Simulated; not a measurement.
Values are calculated unless marked as measured or tabulated.
Te+, configuration [Kr] 4d10 5s1.75 5p3.25 (fractional occupations, a model configuration). Level of theory: Dirac Kohn-Sham, PW91, spin-unpolarised, spherical densities, finite nucleus; open shells fill j = l - 1/2 first; Fermi nuclear charge, rms radius 4.7423 fm (a radial shooting solver on a logarithmic mesh with Libxc functionals).

Normalised radial functions P(r) = r R(r) (large component), r in bohr:

```
   r/bohr * 5p1/2 (the largest magnitude, 0.719, reaches the edge; | marks zero)
 0.001792                             *
 0.002448                             *
 0.003344                             *
 0.004532                             *
 0.006192                             *
 0.008459                             |*
  0.01146                             |*
  0.01566                             | *
   0.0214                             |  *
    0.029                             |   *
  0.03961                             |    *
  0.05412                             |     *
  0.07335                             |    *
   0.1002                             | *
   0.1369                           * |
   0.1855                      *      |
   0.2535                     *       |
   0.3463                            *|
   0.4693                             |       *
   0.6411                             |            *
   0.8758                             |    *
    1.187                  *          |
    1.622     *                       |
    2.215  *                          |
    3.002         *                   |
    4.102                   *         |
    5.604                          *  |
    7.595                            *|
    10.38                             *
    14.17                             *
```

5p1/2: eigenvalue -14.420 eV, 3 radial nodes at r = 0.118, 0.363, 0.972 bohr, <r> = 2.41 bohr, 90 % of the charge inside 3.58 bohr.

The calculation behind this took 0.14 s on one thread (processor not recorded).
